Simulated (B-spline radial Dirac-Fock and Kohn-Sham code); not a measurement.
Elastic scattering of 5 keV electrons by neutral roentgenium

Calculated with a radial atomic solver, using relativistic (Dirac) partial waves in the static field of the Dirac-Fock atom with Furness-McCarthy exchange, without polarisation or absorption potentials.

| θ (°) | dσ/dΩ (a₀²/sr) | Sherman function |
| --- | --- | --- |
| 0 | 244 | 0.000 |
| 1 | 222 | 0.000 |
| 2 | 171 | 0.000 |
| 3 | 117 | 0.000 |
| 5 | 47.2 | 0.000 |
| 7 | 19.5 | 0.000 |
| 10 | 6.91 | 0.002 |
| 15 | 2.20 | 0.010 |
| 20 | 1.00 | 0.008 |
| 25 | 0.554 | -0.012 |
| 30 | 0.340 | -0.044 |
| 40 | 0.163 | -0.041 |
| 50 | 0.0969 | 0.101 |
| 60 | 0.0565 | 0.204 |
| 70 | 0.0323 | 0.018 |
| 80 | 0.0260 | -0.354 |
| 90 | 0.0325 | -0.285 |
| 100 | 0.0394 | -0.032 |
| 110 | 0.0353 | 0.206 |
| 120 | 0.0198 | 0.482 |
| 130 | 0.00611 | 0.630 |
| 140 | 0.0134 | -0.468 |
| 150 | 0.0519 | -0.285 |
| 160 | 0.112 | -0.149 |
| 170 | 0.168 | -0.065 |
| 180 | 0.191 | 0.000 |

Task: What integrated cross sections go with this distribution?

Result: The total elastic cross section is 5.46 a₀², the first transport cross section 0.591 a₀² and the second, weighted with (3/2) sin²θ, 0.709 a₀². The mean deflection is ⟨1 − cos θ⟩ = 0.108, and 4.3 % of the collisions scatter beyond 90°.

On this grid of angles the cross section has minima near 80°, 130°.
